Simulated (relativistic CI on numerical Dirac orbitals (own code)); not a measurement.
**Line list: Forbidden lines, Ra⁹⁺**

Calculated at this level of theory: Dirac-Coulomb-Breit CI, KLI orbitals optimised for each configuration, model QED, unscaled Slater integrals (own radial code, finite nucleus).

Configurations in the expansion (outside the closed core [Xe] 4f14): 5d10.6s, 5d10.6p, 5d10.6d, 5d10.5f, 5d9.6s2, 5d10.6f, 5d9.6s.5f, 5d10.6g, 5d10.7s, 5d9.6s.6p, 5d10.7p, 5d9.6s.5g, 5d10.5g, 5d10.7d, 5d10.8s, 5d10.8p, 5d9.6s.6d, 5d10.8d, 5d9.6s.7s, 5d9.6s.7p. Double excitations out of closed p, d and f shells are left out; levels of such configurations are missing from the list, as are those of other unlisted configurations, and high levels can miss mixing partners.

```
λ vac (nm)                   Lower                    Upper  Type   A (s⁻¹)        gf  Branching (%)
    23.900     5d10.5f 2F°_7/2 [5]   5d9.6s.5f 2G°_9/2 [76]    E2  3.91e+05  3.35e-05           96.7
    24.034     5d10.5f 2F°_5/2 [4]   5d9.6s.5f 2H°_9/2 [73]    E2  5.39e+04  4.67e-06           71.5
    24.136     5d10.5f 2F°_5/2 [4]   5d9.6s.5f 4G°_7/2 [72]    E2  6.41e+04  4.48e-06            6.8
    24.328     5d10.5f 2F°_7/2 [5]   5d9.6s.5f 4G°_7/2 [72]    E2  5.02e+04  3.57e-06            5.3
    24.622     5d10.5f 2F°_7/2 [5]  5d9.6s.5f 2H°_11/2 [70]    E2  2.52e+05  2.75e-05           91.0
    24.797     5d10.5f 2F°_5/2 [4]   5d9.6s.5f 4H°_9/2 [67]    E2  1.87e+05  1.72e-05           87.1
    25.069     5d10.5f 2F°_5/2 [4]   5d9.6s.5f 4H°_7/2 [66]    E2  8.95e+04  6.75e-06            6.6
    25.291     5d10.5f 2F°_7/2 [5]   5d9.6s.5f 2D°_5/2 [65]    E2  1.64e+05  9.45e-06            3.9
    26.032     5d10.5f 2F°_5/2 [4]   5d9.6s.5f 2G°_9/2 [62]    E2  1.81e+04  1.83e-06           16.0
    26.255     5d10.5f 2F°_7/2 [5]   5d9.6s.5f 2G°_9/2 [62]    E2  9.32e+04  9.63e-06           82.6
    26.968     5d10.5f 2F°_5/2 [4]   5d9.6s.5f 2G°_9/2 [52]    E2  4.89e+04  5.33e-06           36.6
    27.155     5d10.5f 2F°_5/2 [4]   5d9.6s.5f 2G°_7/2 [50]    E2  1.05e+05  9.33e-06            3.3
    27.188     5d10.5f 2F°_7/2 [5]  5d9.6s.5f 4G°_11/2 [53]    E2  4.52e+04  6.01e-06           95.5
    27.207     5d10.5f 2F°_7/2 [5]   5d9.6s.5f 2G°_9/2 [52]    E2  7.57e+04  8.40e-06           56.7
    27.388     5d10.5f 2F°_7/2 [5]  5d9.6s.5f 2H°_11/2 [51]    E2  1.02e+05  1.38e-05           98.2
    27.463     5d10.5f 2F°_5/2 [4]   5d9.6s.5f 4F°_9/2 [49]    E2  1.65e+04  1.86e-06           62.8
    28.002     5d10.5f 2F°_5/2 [4]   5d9.6s.5f 4H°_9/2 [44]    E2  9.47e+04  1.11e-05           85.6
    28.581     5d10.5f 2F°_7/2 [5]  5d9.6s.5f 4H°_11/2 [41]    E2  2.96e+04  4.36e-06           76.1
    59.833     5d10.6p 2P°_1/2 [2]      5d10.5f 2F°_5/2 [4]    E2  1.54e+04  4.97e-06           98.2
    63.906  5d9.6s.6p 4F°_7/2 [12]  5d9.6s.5f 4H°_11/2 [41]    E2  9.01e+03  6.62e-06           23.1
```

Terms are leading LS components. Brackets give the number of a level in order of energy, since labels repeat. The list gives strong lines, with weight on those to low levels. Levels whose partners in the same complex of configurations lie outside the list can be far off, and so can their lines. Rates are taken at the computed energies, electric ones in the length gauge.

At this charge transitions that keep the count of f electrons are usually good to a few per cent. Levels and lines within the n = 5 or 6 shells can be off by up to 10 % or somewhat more, and those that change n by about 2 %, since core polarisation is missing. Levels that differ in their count of f electrons can be misplaced by several ten thousand cm⁻¹, since the correlation energy of f electrons is missing or only estimated; rates across such gaps can be off by orders of magnitude.

LS names give the leading component of a level, which can be under half, so a name can repeat, a term be missing and a line seem to break the LS rules.

The run behind this took 2.3 s on one thread of Arm Neoverse V1. The host was shared with other jobs.
